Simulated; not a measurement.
The numbers below are computed, except where a source is named.
Excited configurations of the americium ion Am76+: one electron is placed in a higher orbital outside [Ar]. The ground configuration is [Ar] 3d1. Level of theory: Dirac Kohn-Sham, BLYP, spin-unpolarised, spherical densities, finite nucleus; open shells fill j = l - 1/2 first; Fermi nuclear charge, rms radius 5.9048 fm (a radial shooting solver on a logarithmic mesh with Libxc functionals). Excitation = E - E(ground); binding = E(ion) - E, where the ion is the core of charge +77; n* = 77/sqrt(2 binding) in atomic units. These energies are relativistic, and a one-electron ion of charge +77 with no core already has n* below n in this formula (Dirac formula, point nucleus: 4f5/2 3.977, 6p1/2 5.847, 6d3/2 5.939, 7p1/2 6.845, 7d3/2 6.937).

| outer orbital | excitation (eV) | binding (eV) | n* | eigenvalue (eV) | <r> (bohr) |
|---|---|---|---|---|---|
| 4f5/2 | 4760.5 | 5211.7 | 3.934 | -5159.1 | 0.2215 |
| 6p1/2 | 7435.0 | 2537.3 | 5.639 | -2522.6 | 0.6053 |
| 6d3/2 | 7607.3 | 2364.9 | 5.840 | -2350.7 | 0.6244 |
| 7p1/2 | 8142.9 | 1829.3 | 6.641 | -1820.1 | 0.8442 |
| 7d3/2 | 8249.2 | 1723.0 | 6.842 | -1714.0 | 0.8716 |

The Delta-SCF ionisation energy is 9972.2 eV (NIST Atomic Spectra Database: 9960 eV, theoretical). Self-interaction in the functional shifts the binding energies and quantum defects, so they are the method's values and not measured ones. Spin polarisation and multiplet splitting are left out, so open shells lie too high by an amount that depends on their filling.

Beside tabulated values, note that spin-unpolarised runs miss the spin-polarisation part of the exchange energy of open shells.

Timing: 7 timed runs behind this took 0.05 to 0.38 s of wall time each (median 0.11 s), on one thread (processor not recorded).
